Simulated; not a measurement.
Ideal-gas functions of `F[Si](F)(Cl)[SiH2]Cl` at 400 K and 1 bar, from a frequency run at PBE0-D4/def2-TZVP.

Molar mass 167.09 g/mol, point group C1 (symmetry number 1), electronic degeneracy 1, moments of inertia 244.458, 544.664, 626.469 u Å². Harmonic wavenumbers (cm⁻¹, unscaled): 30, 70, 120, 176, 238, 265, 300, 439, 485, 552, 617, 684, 805, 891, 932, 956, 2240, 2254.

Use S(trans) = R[1.5 ln M + 2.5 ln T − 1.1517]; rotational temperatures θ = 24.2544 K / I; S(rot) = R[ln(√π/σ · √(T³/θAθBθC)) + 1.5]; for each mode x = 1.438777 ν̃/T, S = R[x/(eˣ − 1) − ln(1 − e⁻ˣ)] and H = RT x/(eˣ − 1); 1 cm⁻¹ = 0.0119627 kJ/mol; R = 8.31446 J/(mol·K).

**Question.** By hand: the entropy, in J/(mol·K).

**Answer.** Translation 178.8. Rotation: θ = 0.0992, 0.0445, 0.0387 K, giving 128.0. Vibration, mode by mode: 26.83, 19.80, 15.36, 12.25, 9.86, 9.02, 8.07, 5.33, 4.67, 3.86, 3.21, 2.65, 1.88, 1.47, 1.31, 1.22, 0.02, 0.02, in all 126.8. Electronic 0.0. Sum 433.6 J/(mol·K).

**Question.** By hand: H − E and G − E in kJ/mol, counted from the electronic energy.

**Answer.** Zero-point energy ½ × 12054 × 0.0119627 = 72.1; thermal vibration 24.2; translation, rotation and pV give 4 RT = 13.3. H − E = 109.6 kJ/mol, and G − E = 109.6 − 400 × 433.6/1000 = -63.8 kJ/mol.

Vibration gives 29 % of the entropy, 62.0 J/(mol·K) of it from the modes under 150 cm⁻¹: soft modes count most, and the harmonic formula is weakest for them. The sum counts one conformer and one mirror image; others add a mixing term.

Wall-clock times of runs on this molecule (8 atoms): PBE0-D4/def2-TZVP relaxation, 44 s; PBE0-D4/def2-TZVP vibrational analysis, 2.3 min. They ran on 4 threads of Arm Neoverse V2. The hosts were shared with other jobs. The program was a development build.
